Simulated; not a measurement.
Values are calculated unless marked as measured or tabulated.
Species: B3+. Configuration: [He] (the NIST ground configuration). Level of theory: non-relativistic Kohn-Sham, exchange-only LDA, spin-polarised, spherical densities, point nucleus (a radial shooting solver on a logarithmic mesh with Libxc functionals).

Unscreened Slater integrals over Kohn-Sham orbitals (hartree). They are taken over the spin-up orbitals. Empty in this configuration: 2s.

F0(1s,1s): 2.8663
F0(1s,2s): 0.82110
G0(1s,2s): 0.073974
F0(2s,2s): 0.58450

The run behind this took 0.29 s on one thread (processor not recorded).
